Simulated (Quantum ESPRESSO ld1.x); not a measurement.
Species: the osmium ion Os4+. Configuration: [Xe] 4f14 5d4. Method: scalar-relativistic Kohn-Sham, PBE, spin-unpolarised, spherical densities, point nucleus; computed with ld1.x of Quantum ESPRESSO 7.5.

Normalised radial functions P(r) = r R(r), r in bohr:

```
   r/bohr * 3d, o 4p, + 5p (the largest magnitude, 2.41, reaches the edge; | marks zero, & curves that meet)
0.0007626                             &
 0.001009                             &
 0.001346                             &
 0.001781                             &
 0.002375                             &
 0.003143                             &
 0.004191                             &o
 0.005546                             &o
 0.007397                             *&
 0.009787                             *+o
  0.01305                             *+ o
  0.01727                             |*+  o
  0.02304                             | &   o
  0.03048                             |  &   o
  0.04065                             |  +  * o
  0.05379                             | +   o    *
  0.07174                             |+o             *
  0.09492                        o  + |                      *
   0.1266                   o     +   |                          *
   0.1675                   o     +   |                          *
   0.2234                            o+                    *
   0.2956                             |    +     o*
   0.3943                             |    *+            o
   0.5217                             |&               o
   0.6958                      +      *        o
   0.9206                 +           *  o
    1.228                  +          *o
    1.625                      +      &
    2.167                          +  &
    2.867                            +&
    3.824                             &
    5.059                             &
```

3d: eigenvalue -2006.5 eV, 0 radial nodes, <r> = 0.176 bohr, 90 % of the charge inside 0.273 bohr. 4p: eigenvalue -517.81 eV, 2 radial nodes at r = 0.0772, 0.231 bohr, <r> = 0.459 bohr, 90 % of the charge inside 0.667 bohr. 5p: eigenvalue -95.747 eV, 3 radial nodes at r = 0.0764, 0.221, 0.547 bohr, <r> = 1.15 bohr, 90 % of the charge inside 1.66 bohr.

The run behind this took 1.9 s of wall time on one thread (processor not recorded).
